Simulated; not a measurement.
Cost and result for the atomization energy of C₃H₄BrNO (`CC(=O)C(=N)Br`) (10 atoms, 9 bonds).

Z-matrix (Å, degrees):
```
C
C 1 1.497
H 1 1.092 2 110.1
H 1 1.092 2 110.1 3 -116.9
H 1 1.088 2 109.0 3 121.6
O 2 1.199 1 124.2 3 -121.6
C 2 1.525 1 115.2 3 58.4
N 7 1.249 2 120.7 1 0.0
Br 7 1.912 2 114.2 1 -180.0
H 8 1.017 7 113.9 2 180.0
```

Total charge 0; spin multiplicity 1. Correlated methods include outer-core shells of Br, which these sets cover unevenly. Scalar relativity is left out up to krypton. All single points use the PBE0-D4/def2-TZVP geometry. It is one conformer, not always the lowest. Program: an electronic-structure code. All runs use 4 threads of an Arm Neoverse V1 on a shared host. Times are those of one run each, without the atoms' runs, and a repeat can differ threefold. Electronic energies, without spin–orbit coupling; frozen cores. CCSD(T)/CBS adds CCSD(T) − MP2 in def2-TZVPP to the MP2 limit, and its time is that of the two runs behind it. T1 = 0.013; the RHF reference is unstable towards UHF. With those shells the extrapolation isn't a true limit. B3LYP takes the VWN-RPA correlation (the form of Gaussian; ORCA's B3LYP/G). HSE06 is the plane-wave form, built on full-range PBE exchange.

CCSD(T)/CBS is a level of theory with its own doubt, some kJ/mol a heavy atom from the limit and from the frozen cores, so smaller differences don't rank the functionals.

```csv
level,functions,wall time,atomization (kcal/mol),difference from CCSD(T)/CBS,per bond
LDA (SPW92)/def2-TZVPP,259,1.8 s,1153.2,179.8,20.0
revPBE-D4/def2-TZVPP,259,3.2 s,990.4,17.0,1.9
PBE-D4/def2-TZVPP (with forces),259,3.6 s,1020.9,47.5,5.3
HSE06-D4/def2-TZVPP,259,5.5 s,987.1,13.7,1.5
PBE0-D4/def2-TZVPP,259,6 s,986.1,12.7,1.4
B3LYP-D4/def2-TZVPP (with forces),259,8 s,976.6,3.2,0.4
PBE-QIDH/def2-TZVPP,259,9.5 s,969.5,-3.9,-0.4
r2SCAN-D4/def2-TZVPP (with forces),259,11 s,981.2,7.8,0.9
ωB97X-V/def2-TZVPP,259,12 s,976.2,2.8,0.3
CCSD(T)/def2-SVP,122,19 s,923.3,-50.1,-5.6
MP2/def2-QZVPP,494,45 s,991.5,18.1,2.0
CCSD(T)/def2-TZVPP,259,8 min,944.4,-29.0,-3.2
CCSD(T)/CBS(def2),–,8.8 min,973.4,0.0,0.0
```

In def2-TZVPP, CCSD(T) changes the Hartree–Fock value by +288.4 kcal/mol (the triples alone add +23.1 kcal/mol) and MP2 by +318.5 kcal/mol; breaking electron pairs costs correlation energy, which Hartree–Fock lacks. From PBE to PBE0 (25 % exact exchange), in def2-TZVPP and without D4, the atomization energy moves by −33.9 kcal/mol: exact exchange takes away binding that semilocal exchange gives to molecules. At CCSD(T), def2-SVP lies −50.1 kcal/mol from the extrapolated value and def2-TZVPP −29.0 kcal/mol: correlation converges slowly with the basis, and small sets miss more of it in the bonded molecule than in its fragments.
